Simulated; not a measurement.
All-electron atom: the niobium ion Nb4+ in [Kr] 4d1. Calculated with a radial shooting solver on a logarithmic mesh with Libxc functionals: scalar-relativistic Kohn-Sham, TASK exchange with Perdew-Wang LDA correlation, spin-polarised, spherical densities, finite nucleus; open shells are filled with parallel spins first (spin-orbit coupling, left out, can overturn this in heavy ions); meta-GGA in the generalised Kohn-Sham scheme; Fermi nuclear charge, rms radius 4.324 fm.

Local quantities along the radius. ELF = 1/(1 + alpha^2) is the electron localisation function; alpha = (tau - tau_W)/tau_unif compares the Pauli kinetic energy density with that of the uniform gas (summed over spins); -r V(r) is the screened charge that the Kohn-Sham potential of spin up presents (atomic units); r v_xc is r times the local exchange-correlation potential of spin up (hartree bohr, multiplicative part alone). tau is taken from the large components.

r (bohr)    ELF    alpha  -r V(r)    r v_xc
0.001227  1.000  0.02137    40.92   -0.1909
0.001417  1.000  0.02128    40.88   -0.1934
0.001624  1.000  0.02131    40.84   -0.1974
0.001875  1.000  0.02148    40.79   -0.2033
0.002148  1.000  0.02178    40.73   -0.2105
0.002481  1.000  0.02226    40.67   -0.2198
0.002842  0.999  0.02290    40.60   -0.2303
0.003283  0.999  0.02381    40.52   -0.2432
0.003761  0.999  0.02493    40.42   -0.2570
0.004343  0.999  0.02646    40.31   -0.2734
0.005016  0.999  0.02842    40.19   -0.2915
0.005747  0.999  0.03079    40.05   -0.3099
0.006637  0.999  0.03401    39.88   -0.3305
0.007604  0.999  0.03796    39.70   -0.3505
0.008781  0.998  0.04345    39.48   -0.3716
0.01006   0.997  0.05036    39.23   -0.3906
0.01162   0.996  0.06031    38.94   -0.4088
0.01331   0.995  0.07334    38.63   -0.4240
0.01537   0.991  0.09298    38.25   -0.4396
0.01775   0.985   0.1220    37.84   -0.4610
0.02034   0.974   0.1629    37.42   -0.4996
0.02349   0.950   0.2295    36.97   -0.5785
0.02691   0.903   0.3273    36.52   -0.6866
0.03108   0.808   0.4878    35.96   -0.7720
0.03561   0.663   0.7132    35.27   -0.7450
0.04113   0.485    1.030    34.39   -0.6484
0.04712   0.359    1.335    33.56   -0.6200
0.05441   0.307    1.503    32.68   -0.6813
0.06284   0.340    1.393    31.75   -0.7757
0.072     0.443    1.120    30.77   -0.8631
0.08315   0.591   0.8323    29.64   -0.9390
0.09526   0.705   0.6465    28.48   -0.9945
0.11      0.767   0.5512    27.18    -1.056
0.126     0.766   0.5530    25.92    -1.127
0.1456    0.688   0.6741    24.52    -1.185
0.1668    0.526   0.9496    23.04    -1.119
0.1926    0.341    1.390    21.37   -0.9964
0.2224    0.277    1.617    19.82    -1.058
0.2548    0.356    1.344    18.39    -1.193
0.2943    0.546   0.9121    16.86    -1.335
0.3372    0.699   0.6557    15.37    -1.411
0.3894    0.772   0.5427    13.88    -1.465
0.4461    0.770   0.5461    12.60    -1.512
0.5152    0.683   0.6821    11.41    -1.534
0.5903    0.483    1.035    10.19    -1.308
0.6817    0.248    1.740    8.870   -0.9220
0.7873    0.197    2.017    8.165    -1.075
0.902     0.368    1.310    7.607    -1.269
1.042     0.668   0.7046    6.933    -1.310
1.193     0.802   0.4970    6.396    -1.337
1.378     0.816   0.4756    6.015    -1.407
1.579     0.751   0.5764    5.784    -1.462
1.824     0.584   0.8433    5.427    -1.282
2.089     0.337    1.402    4.578   -0.5173
2.413     0.112    2.815    3.798    0.2231
2.787     0.025    6.240    3.923   0.08363
3.193     0.006    13.34    4.092  -0.09003
3.687     0.001    30.02    4.153   -0.1525
4.224     0.000    69.55    4.138   -0.1380
4.879     0.000    199.3    4.086  -0.08614

On this mesh the ELF has minima near r = 0.054, 0.22, 0.79 bohr, which separate the shells, and maxima near 0.11 (0.77), 0.39 (0.77), 1.4 (0.82).

Self-consistent cycle (total energy in hartree, residual of the potential): 1: -3805.414775, 1e+01; 2: -3812.870989, 6e+00; 3: -3816.156426, 8e-01; 4: -3816.208229, 3e-01; 5: -3816.220930, 5e-02; 6: -3816.221270, 2e-03; 7: -3816.221284, 2e-03; 8: -3816.221284, 1e-03; 9: -3816.221286, 7e-04; 10: -3816.221282, 6e-05; 11: -3816.221282, 3e-04; 12: -3816.221282, 9e-05; 13: -3816.221282, 6e-05; 14: -3816.221282, 2e-05; 15: -3816.221282, 7e-06; 16: -3816.221282, 2e-06.

Timing: the run behind this needed 0.3 s (wall time) on one thread (processor not recorded).
